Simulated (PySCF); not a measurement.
In(Cl)2(OH)(SH2) (Cl2H3InOS), SMILES S.[Cl][In]([Cl])[OH] (of its parts, which are bonded in the computed structure), neutral, multiplicity 1.

Geometry: B3LYP-D3(BJ)/def2-SVP. The structure was generated by enumeration; whether it is a known compound was not checked. The def2 effective core potentials stand for the cores of In; spin–orbit coupling is left out. One conformer was computed; it need not be the lowest.

Two levels are set side by side: TDDFT-PBE/def2-SVPD (PySCF) and TDDFT-B3LYP/def2-SVPD (PySCF). Vertical, same geometry. The lowest singlet is HOMO→LUMO 98 % with PBE and HOMO→LUMO 95 % with the other functional; states are paired by order. Differences are taken from unrounded values.

| quantity | TDDFT-PBE |
|---|---|
| lowest singlet excitation (eV) | 4.13 |
| lowest triplet excitation (TDA) (eV) | 3.81 |
| first bright state (f over 0.05) (eV) | 5.58 |
| its oscillator strength | 0.06 |

Task: These are the TDDFT-PBE values. What does TDDFT-B3LYP give? (An estimate is asked for; the answer gives what the named calculation found.)

Result: 
```
quantity                               TDDFT-B3LYP  TDDFT-PBE minus TDDFT-B3LYP
-------------------------------------  -----------  ---------------------------
lowest singlet excitation (eV)                4.78                        -0.65
lowest triplet excitation (TDA) (eV)          4.42                        -0.61
first bright state (f over 0.05) (eV)         5.02                         0.57
its oscillator strength                       0.05                         0.01
```

Functionals without exact exchange tend to place singlet excitations lower, as here. Differences between two approximate levels are no errors against the true value.

Rough cost on one machine, each run with all the roots and properties that it gave: TDDFT-B3LYP against TDDFT-PBE about 4 times.
